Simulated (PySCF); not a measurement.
Job file and geometry (Å, from GFN2-xTB) of an NMR shielding run on SMILES C1=C[Se]CC1, C4H6Se, GIAO PBE0/pcSseg-1 NMR shielding, non-relativistic, gas phase (PySCF 2.14.0, density-fitted response routines); density fitting, a coarse starting grid and PySCF grid level 2 are the driver's defaults:

```
$ OMP_NUM_THREADS=1 python probes_run.py task.json out

{"job": {"kind": "nmr", "xc": "PBE0", "basis": "pcSseg-1"}, "charge": 0, "multiplicity": 1}
C      0.899838    -0.697519     0.228805
C      1.547605     0.420002    -0.062700
Se     0.448504     1.853032    -0.635092
C     -1.090092     0.721954    -0.106367
C     -0.585845    -0.714964     0.024651
H      1.394295    -1.597327     0.558866
H      2.610442     0.578277    -0.005995
H     -1.879782     0.830947    -0.848276
H     -1.446328     1.110562     0.849730
H     -1.088331    -1.216856     0.854400
H     -0.804882    -1.285438    -0.883986
```

Q: Write the output of this run.

A: 
```
coarse grid: 42888 points
cycle   1  E = -2556.7836863193  dE = -3.953e-01  |g| = 7.061e-01  |ddm| = 3.206e+00
cycle   2  E = -2556.7782646868  dE =  5.422e-03  |g| = 5.093e-01  |ddm| = 5.705e-01
cycle   3  E = -2556.8059561125  dE = -2.769e-02  |g| = 1.792e-01  |ddm| = 5.079e-01
cycle   4  E = -2556.8138715116  dE = -7.915e-03  |g| = 4.408e-02  |ddm| = 2.380e-01
cycle   5  E = -2556.8143708263  dE = -4.993e-04  |g| = 1.554e-02  |ddm| = 5.209e-02
cycle   6  E = -2556.8144339586  dE = -6.313e-05  |g| = 1.835e-03  |ddm| = 1.446e-02
cycle   7  E = -2556.8144347553  dE = -7.967e-07  |g| = 6.576e-04  |ddm| = 2.023e-03
final grid: 90144 points
cycle   8  E = -2556.8144569325  dE =  2.099e-08  |g| = 7.750e-04  |ddm| = 1.505e-03
cycle   9  E = -2556.8144568327  dE =  9.980e-08  |g| = 9.979e-04  |ddm| = 1.407e-03
cycle  10  E = -2556.8144570725  dE = -2.398e-07  |g| = 1.423e-04  |ddm| = 8.388e-04
cycle  11  E = -2556.8144570774  dE = -4.951e-09  |g| = 1.363e-05  |ddm| = 1.098e-04
cycle  12  E = -2556.8144570774  dE = -3.502e-11  |g| = 5.109e-06  |ddm| = 2.001e-05
converged SCF energy = -2556.8144570774

GIAO shielding tensors (ppm)
atom      isotropic    diamagn.    paramagn.     s11        s22        s33       span
  0 C       57.171     253.553    -196.383    -38.005     79.763    129.754    167.759
  1 C       49.150     253.503    -204.353    -47.140     66.316    128.273    175.413
  2 Se    1416.446    2997.171   -1580.725    985.606   1118.009   2145.723   1160.117
  3 C      152.329     245.436     -93.106    106.133    171.872    178.983     72.849
  4 C      146.474     245.587     -99.113    114.434    156.564    168.425     53.991
  5 H       26.086      30.355      -4.269     23.625     24.513     30.119      6.494
  6 H       25.389      30.170      -4.782     23.120     24.987     28.059      4.939
  7 H       28.586      28.670      -0.084     23.215     26.637     35.907     12.692
  8 H       28.306      28.841      -0.534     21.196     27.140     36.583     15.387
  9 H       28.726      29.165      -0.438     23.869     26.701     35.609     11.741
 10 H       28.711      28.844      -0.132     23.643     26.850     35.641     11.998
```

Relativistic effects, spin–orbit coupling among them, are left out; they matter for Se and for the light atoms bonded to it.

Size and cost of the density-fitted run: 139 basis functions, 14 s wall time on 1 thread of an Arm Neoverse V2, shared host; peak memory 0.66 GiB.
